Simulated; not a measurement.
The radium ion Ra82+, configuration [He] 2s2 2p2 (the NIST ground configuration).

All-electron calculation, scalar-relativistic Kohn-Sham, BLYP, spin-polarised, spherical densities, point nucleus; open shells are filled with parallel spins first (spin-orbit coupling, left out, can overturn this in heavy ions). Program: a radial shooting solver on a logarithmic mesh with Libxc functionals.

Energy parts (Ry):
part                       energy
total                 -25504.1388
kinetic                32041.6935
electron-nucleus      -58191.5537
Hartree                  876.5893
exchange-correlation    -230.8679

Orbitals (lengths in bohr, moments of r in powers of bohr):
| orbital | occ. | eigenvalue (Ry) | <r^2> |
|---|---|---|---|
| 1s up | 1 | -8414.620 | 0.0002941 |
| 1s down | 1 | -8411.115 | 0.0002938 |
| 2s up | 1 | -2074.380 | 0.004179 |
| 2s down | 1 | -2067.905 | 0.004189 |
| 2p up | 2 | -1861.717 | 0.003575 |
| 2p down | 0 | -1854.391 | 0.003588 |
| 3s up | 0 | -875.5511 | 0.02294 |
| 3s down | 0 | -874.7667 | 0.02319 |
| 3p up | 0 | -813.2187 | 0.02290 |
| 3p down | 0 | -812.3721 | 0.02320 |
| 3d up | 0 | -775.2490 | 0.01739 |
| 3d down | 0 | -773.3763 | 0.01765 |

The highest occupied level is 2p up at -25330 eV. Spin moment in Bohr magnetons: 2. Summed over all electrons, <r^2> = 0.01610 bohr^2, which gives a Langevin (diamagnetic) susceptibility term of -0.0128 x 10^-6 cm^3/mol. The density falls to 0.001 e/bohr^3 at r = 0.25 bohr.

The calculation behind this needed 0.14 s on one thread (processor not recorded).
